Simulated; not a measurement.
Reactions of `[AlH2][CH2][SiH2][GeH3]`.

Program: an electronic-structure code. Geometries: PBE0-D4/def2-TZVP. ΔE: electronic, gas phase. CBS: MP2 limit from def2 TZ/QZ plus the TZ coupled-cluster correction, frozen cores. This one scheme is used for every species. Functionals use def2-TZVPP. Triplets are unrestricted, without spin–orbit coupling. Elements past krypton have def2 core potentials. For Ge, Te outer-core shells are correlated without core-valence functions, which leaves a few kJ/mol of doubt a bond. Scalar relativity is left out up to krypton. One conformer a species, not always the lowest. Close contacts that the SMILES don't draw, and that count in the energies: H···Al 1.95 Å in `BN([SiH3])[CH2][AlH2]`; Al···Te 2.86 Å in `O=C[Te][SiH2][AlH2]`.

| reaction | B2PLYP (eV) | HF/CBS(def2) (eV) | ωB97X-V (eV) | PBE0-D4 (eV) | CCSD(T)/CBS(def2) (eV) |
| --- | --- | --- | --- | --- | --- |
| `[AlH2][CH2][SiH2][GeH3]` + NH₃ → `N[SiH2][CH2][AlH2]` + GeH₄ | -0.35 | -0.66 | -0.28 | -0.11 | -0.22 |
| `[AlH2][CH2][SiH2][GeH3]` + `BN[SiH3]` → `BN([SiH3])[CH2][AlH2]` + `[SiH3][GeH3]` | 0.80 | 0.78 | 0.80 | 0.85 | 0.84 |
| `[AlH2][CH2][SiH2][GeH3]` + `CCN` → `N[SiH2][CH2][AlH2]` + `C[CH2][GeH3]` | -0.89 | -1.08 | -0.78 | -0.64 | -0.83 |
| `[AlH2][CH2][SiH2][GeH3]` → `[AlH2][SiH2][GeH3]` + `[CH2]` (triplet) | 4.84 | 3.26 | 5.07 | 4.93 | 5.01 |
| `[AlH2][CH2][SiH2][GeH3]` + HCl → `[AlH2][CH2]Cl` + `[SiH3][GeH3]` | 0.86 | 0.62 | 0.92 | 1.02 | 0.99 |
| `[AlH2][CH2][SiH2][GeH3]` + `C[SiH](N)Cl` → `C[SiH](N)[AlH2]` + `ClC[SiH2][GeH3]` | 2.32 | 2.24 | 2.31 | 2.32 | 2.37 |
| `[AlH2][CH2][SiH2][GeH3]` + `N=C(F)S` → `N=C(F)[S][GeH3]` + `[AlH2][CH2][SiH3]` | -0.32 | -0.54 | -0.26 | -0.13 | -0.21 |
| `[AlH2][CH2][SiH2][GeH3]` + `B[SiH2]F` → `B[SiH2][GeH3]` + `F[SiH2][CH2][AlH2]` | -0.24 | -0.32 | -0.16 | -0.14 | -0.17 |
| `[AlH2][CH2][SiH2][GeH3]` + `O[SiH2][SiH3]` → `O[SiH2][SiH2][GeH3]` + `[AlH2][CH2][SiH3]` | -0.06 | -0.21 | -0.01 | 0.04 | 0.00 |
| `[AlH2][CH2][SiH2][GeH3]` + `O=C[Te][SiH3]` → `O=C[Te][SiH2][AlH2]` + `C[SiH2][GeH3]` | -0.11 | -0.01 | -0.09 | -0.21 | -0.14 |

Largest T1 diagnostic: 0.016, for `O=C[Te][SiH3]`.

Wall-clock times of runs on species here (2 to 14 atoms): PBE0-D4/def2-TZVPP single point (27 runs), 0.2 to 5.5 s each on 2 to 4 threads; wB97X-V/def2-TZVPP single point (27 runs), 0.6 to 14 s each on 2 to 4 threads; CCSD(T)/def2-TZVPP single point (27 runs), 0.25 s to 17 min each on 2 to 4 threads, plus one NVIDIA H100 GPU for 2 of the runs; PBE0-D4/def2-TZVP vibrational analysis (22 runs), 1.5 s to 3.6 min each on 2 to 4 threads, plus one NVIDIA H100 GPU for one of the runs. They ran on various AMD EPYC, Arm Neoverse and Intel Xeon processors (where recorded). Some hosts and some GPUs were shared with other jobs. The program was a development build.
